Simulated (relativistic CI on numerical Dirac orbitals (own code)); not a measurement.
## Cf VIII: sensitivity of the levels to the model

Base calculation: Dirac-Coulomb-Breit CI, KLI orbitals optimised for each configuration, QED by a radiative potential, unscaled Slater integrals.

Configurations in the expansion (outside the closed core [Xe] 4f14 5d10): 5f5.6s2.6p6, 5f7.6s2.6p4, 5f4.6s2.6p6.6d, 5f4.6s2.6p6.7s, 5f4.6s2.6p6.5g, 5f6.6s.6p6, 5f3.6s2.6p6.7s2, 5f4.6s2.6p6.7d, 5f3.6s2.6p6.7s.7p, 5f4.6s2.6p6.8s. Levels of other configurations are missing.

Variants: (1) one mean potential for all configurations. Shifts of the energy above 5f5.6s2.6p6 6H°_5/2, in cm⁻¹, for the lowest level and the first level of each name with at least 55 % of one term (blank where a level changes its place among those of its configuration and J or its character, or is not in the variant):

| Level | Base | Δ(1) |
| --- | --- | --- |
| 5f5.6s2.6p6 6H°_5/2 | 0.0 | 0.0 |
| 5f5.6s2.6p6 6H°_7/2 | 7155.1 | +13.9 |
| 5f5.6s2.6p6 6H°_9/2 | 13185.0 | +22.6 |
| 5f5.6s2.6p6 6F°_3/2 | 13784.5 | +9.6 |
| 5f5.6s2.6p6 6F°_1/2 | 14755.8 | +20.1 |
| 5f5.6s2.6p6 6H°_11/2 | 17971.8 | +21.7 |
| 5f5.6s2.6p6 6F°_7/2 | 19500.6 | +17.9 |
| 5f5.6s2.6p6 6H°_13/2 | 21662.7 | +14.7 |
| 5f5.6s2.6p6 6F°_9/2 | 25100.2 | +19.9 |
| 5f5.6s2.6p6 6F°_11/2 | 30046.3 | +15.0 |
| 5f5.6s2.6p6 4F°_3/2 | 30392.5 | +20.1 |
| 5f5.6s2.6p6 4I°_9/2 | 31979.5 | +2.3 |
| 5f5.6s2.6p6 4M°_17/2 | 36619.1 | -29.5 |
| 5f5.6s2.6p6 2P°_1/2 | 37409.7 | -5.2 |
| 5f5.6s2.6p6 4M°_19/2 | 42217.7 | -31.5 |
| 5f5.6s2.6p6 4G°_5/2 | 51488.0 | +1.2 |
| 5f5.6s2.6p6 4P°_1/2 | 55454.6 | +35.1 |

At this charge configurations can still be misplaced by up to about 7 % of their energy. Terms inside the open d or f shell come out 10 to 20 % too wide with unscaled integrals. Levels and lines within the n = 5 or 6 shells can be off by up to 10 % or somewhat more, and those that change n by about 2 %, since core polarisation is missing.

Ionisation energy from the two ground configurations alone: base 112.509 eV. The NIST ASD value (theoretical) is 112.9 eV.

LS names give the leading component of a level, which can be under half, so a name can repeat, a term be missing and a line seem to break the LS rules.

Two timed runs behind this took 25 s of wall time each, on one thread (processor not recorded).
